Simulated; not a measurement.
The numbers below are computed, except where a source is named.
Problem. The mean radii <r> (bohr) of the occupied orbitals of an atom or ion are listed with their occupations. Level of theory: scalar-relativistic Kohn-Sham, B86b exchange with PBE correlation, spin-unpolarised, spherical densities, finite nucleus; Fermi nuclear charge, rms radius of each element as measured or else 0.836 A^(1/3) + 0.57 fm (a radial shooting solver on a logarithmic mesh with Libxc functionals).

orbital  occ.       <r>
1s          2  0.009809
2s          2   0.04119
2p          6   0.04156
3s          2    0.1076
3p          6    0.1173
3d         10    0.1083
4s          2    0.2295
4p          6    0.2577
4d         10    0.2662
4f         14    0.2527
5s          2    0.4531
5p          6    0.5245
5d         10    0.5915
6s          2    0.9217
5f         14    0.7052
6p          4     1.147
6d         10     1.599
7s          2     2.246
7p          2     3.647

Name the element and its charge.

Solution. Z = 112, copernicium, charge 0: Cn in [Hg] 5f14 6p4 6d10 7s2 7p2. The 1s radius gives Z: for a bare nucleus <r> = (2 gamma + 1)/(2Z) with gamma = sqrt(1 - (Z/c)^2), 0.009609 bohr for Z = 112, and screening makes it slightly larger (0.009809 here). The occupations add up to 112, and the charge is Z minus that.

The run behind this took 0.19 s of wall time on one thread (processor not recorded).
